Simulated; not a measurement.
`C[CH2][ZnH]` + H–F → `[F][ZnH]` + `CC`  (ligand exchange at a Zn–C bond)

Gas-phase electronic energies from the program, PBE0-D4/def2-TZVP geometries. CBS: MP2 limit from def2 TZ/QZ plus the TZ coupled-cluster correction, frozen cores. This one scheme is used for every species. DFT in def2-TZVPP. HSE06 is defined as in plane-wave codes. Scalar relativity is left out up to krypton.

CCSD(T)/CBS gives -120.3 kJ/mol.

(1) Another level gave -109.2 kJ/mol. Which?
A. HSE06/def2-TZVPP
B. BLYP-D4/def2-TZVPP
C. revPBE-D4/def2-TZVPP
D. LDA (SPW92)/def2-TZVPP

(2) What do rigid-rotor, harmonic-oscillator terms from PBE0-D4/def2-TZVP frequencies (298.15 K, 1 bar) make of the CCSD(T)/CBS value? (Best estimate.)

Largest T1 diagnostic among the species: 0.018.

## Answers

(1) D. LDA (SPW92) -109.2, BLYP-D4 -126.0, revPBE-D4 -114.1, HSE06 -119.0 kJ/mol.

(2) The calculation gave: ΔZPE = +8.0 kJ/mol, ΔH = -114.7 kJ/mol, ΔS = -10 J/(mol·K), ΔG = -111.6 kJ/mol.

At CCSD(T), def2-SVP lies −6.2 kJ/mol from the extrapolated value and def2-TZVPP +3.0 kJ/mol. The D4 term adds +6.0 kJ/mol with B3LYP and +3.2 kJ/mol with PBE0; it sums over pairs of atoms, weighted by their polarisabilities, and B3LYP, whose exchange is more repulsive, gets the larger term. In def2-TZVPP, CCSD(T) changes the Hartree–Fock value by +31.4 kJ/mol (the triples alone add +4.3 kJ/mol) and MP2 by +35.9 kJ/mol.

B3LYP here is the variant with VWN-RPA as its local correlation; programs differ in this.

Wall-clock times of runs on species here (2 to 9 atoms): CCSD(T)/def2-SVP single point (2 runs), 0.15 to 0.5 s each on 2 threads; PBE0-D4/def2-TZVP vibrational analysis (4 runs), 1.2 to 71 s each on 2 to 4 threads. They ran on AMD EPYC 7R13 or Arm Neoverse V2 (where recorded). Some hosts were shared with other jobs. The program was a development build.
